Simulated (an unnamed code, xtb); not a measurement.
**C2H6BClMg: which of two structures lies lower**

Structure a: a singlet given by its coordinates. Structure b: a singlet given by its coordinates. Both are isolated molecules in the gas phase, relaxed with PBE0-D3(BJ)/def2-SVP.

a (Å):

```xyz
11

C    -0.8864    1.1303   -1.1419
C     1.0963   -0.0644   -2.5878
B    -0.2722   -0.0748   -1.9580
Cl    3.0838   -1.9390    0.7598
Mg    1.9494   -0.9926   -0.8756
H    -1.2507    0.8302   -0.1445
H    -1.7902    1.4719   -1.6793
H    -0.2214    2.0016   -1.0310
H    -0.9177   -1.1148   -2.0053
H     1.3518   -0.8169   -3.3524
H     1.6456    0.8825   -2.7174
```

Close contacts (Å): C1–B3 1.58, C2–B3 1.51, C2–Mg5 2.13, B3–Mg5 2.64, Cl4–Mg5 2.20, C1–H6 1.10, C1–H7 1.11, C1–H8 1.10, C2–H10 1.10, C2–H11 1.10, B3–H9 1.22.

b (Å):

```yaml
atoms:
  - { symbol: C, position_ang: [-0.8075, 0.3892, 0.8914] }
  - { symbol: C, position_ang: [-1.7268, -0.4515, 0.0226] }
  - { symbol: B, position_ang: [-0.1281, -0.0629, -0.4270] }
  - { symbol: Cl, position_ang: [-1.3677, -2.4132, -3.8178] }
  - { symbol: Mg, position_ang: [-0.9742, -1.2544, -1.9881] }
  - { symbol: H, position_ang: [-0.0480, 0.6861, -1.4029] }
  - { symbol: H, position_ang: [0.6339, -1.0314, -0.4624] }
  - { symbol: H, position_ang: [-1.0969, 1.4370, 1.0023] }
  - { symbol: H, position_ang: [-0.4965, -0.0753, 1.8303] }
  - { symbol: H, position_ang: [-2.6017, 0.0854, -0.3702] }
  - { symbol: H, position_ang: [-2.0029, -1.4231, 0.4560] }
```

Close contacts (Å): C1–C2 1.52, C1–B3 1.55, C2–B3 1.71, C2–Mg5 2.29, B3–Mg5 2.14, Cl4–Mg5 2.20, C1–H8 1.09, C1–H9 1.09, C2–H10 1.10, C2–H11 1.10, B3–H6 1.23, B3–H7 1.23, Mg5–H6 2.23, Mg5–H7 2.23.

Task: Estimate E(b) − E(a) at the level CCSD(T)/def2-SVP + ΔMP2/def2-TZVPP.

Result: Calculated at CCSD(T)/def2-SVP + ΔMP2/def2-TZVPP: E(b) − E(a) = +6.1 kcal/mol, so structure a lies lower.

The same difference at several levels:

```csv
level,geometry,E(b) − E(a) (kcal/mol),departure from the last row (kcal/mol),"job, with rough time for the two"
PBE0-D3(BJ)/def2-SVP,PBE0-D3(BJ)/def2-SVP,+3.2,−2.9,"optimisation, 77 s"
HF/def2-SVP,PBE0-D3(BJ)/def2-SVP,+14.1,+8.0,part of the CCSD(T) run
MP2/def2-SVP,PBE0-D3(BJ)/def2-SVP,+4.3,−1.8,part of the CCSD(T) run
CCSD(T)/def2-SVP,PBE0-D3(BJ)/def2-SVP,+5.5,−0.6,single point
CCSD(T)/def2-SVP + ΔMP2/def2-TZVPP,PBE0-D3(BJ)/def2-SVP,+6.1,,"single point, 38 s"
```

The levels shown agree on the order. The largest departure from CCSD(T)/def2-SVP + ΔMP2/def2-TZVPP is that of HF/def2-SVP, 8.0 kcal/mol. Levels run at GFN2-xTB geometries aren't shown. The last row adds to CCSD(T) the change of the MP2 difference between the two basis sets, here +0.6 kcal/mol.

With harmonic frequencies from PBE0-D3(BJ)/def2-SVP (ideal gas, rigid rotor, one conformer each, 298.15 K, 1 atm): on the last row, ΔE + ΔZPE = +6.9 kcal/mol. A mode under 50 cm⁻¹ makes harmonic enthalpies and free energies unreliable, so none is given.

The correlated steps freeze 9 core orbitals; the last core shell of Mg is correlated, in a basis made for valence electrons. Codes used: unnamed code; the last row on 2 threads of Arm Neoverse V1 on a shared host.

Timing: 12 timed runs behind this (inputs of 11 atoms), on 2 threads of Arm Neoverse V1. The machines were shared, and the unnamed code was a development build.
